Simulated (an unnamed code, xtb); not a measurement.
One start relaxed at several levels (xtb for GFN2-xTB, else the unnamed code in def2-TZVP; the unnamed code runs restricted): CH(SiH3)3, start shape: tetrahedral.

```xyz
14

C      0.1717     0.3639     0.3831
H      0.4965     1.0525     1.1078
Si    -0.1089     1.2369    -1.2085
H      0.1976     2.6754    -1.0437
H      0.7720     0.6617    -2.2495
H     -1.5226     1.0780    -1.6166
Si    -1.3960    -0.4158     0.9384
H     -2.2122    -0.7791    -0.2415
H     -1.0915    -1.6345     1.7210
H     -2.1493     0.5371     1.7840
Si     1.4524    -0.9326     0.1528
H      1.4023    -1.4349    -1.2385
H      2.7899    -0.3590     0.4217
H      1.1982    -2.0499     1.0894
```
Charge 0, spin multiplicity 1.

The start has about Cs symmetry, which a relaxation tends to keep; saddle points are then followed down their imaginary modes, and whether a run stops on one can hang on numerical noise. Bonds are judged by distance (1.2 times the sum of covalent radii, 1.32 for bridging hydrogen, 1.5 where pieces are held stiffly; atoms across a flat four-ring of two O, N, S or halogen bridges, and doubly bridged s-block atoms, are not joined).

```
level                first stationary point  lowering from it (kcal/mol)          final structure  point group  C–Si bonds (Å)  C–H bonds (Å)  Si–H bonds (Å)  lowest mode (cm⁻¹)  rough cost (core-s, shared machine)
------------  -----------------------------  ---------------------------  -----------------------  -----------  --------------  -------------  --------------  ------------------  -----------------------------------
GFN2-xTB      first-order saddle, 116i cm⁻¹                          1.4  same bonds, tetrahedral          C3v           1.902          1.095  1.464 to 1.467                 115                                    -
PBE            first-order saddle, 95i cm⁻¹                          0.7  same bonds, tetrahedral           C3           1.888          1.105  1.496 to 1.498                  88                                  900
B3LYP (VWN5)                            ___                          ___  same bonds, tetrahedral           C3             ___            ___             ___                  90                                 1000
```

Estimate the withheld B3LYP (VWN5) entries.


- B3LYP (VWN5), first stationary point: first-order saddle, 96i cm⁻¹
- B3LYP (VWN5), C–Si bonds (Å): 1.885
- B3LYP (VWN5), C–H bonds (Å): 1.098
- B3LYP (VWN5), Si–H bonds (Å): 1.483 to 1.485
- B3LYP (VWN5), lowering from it (kcal/mol): 0.7
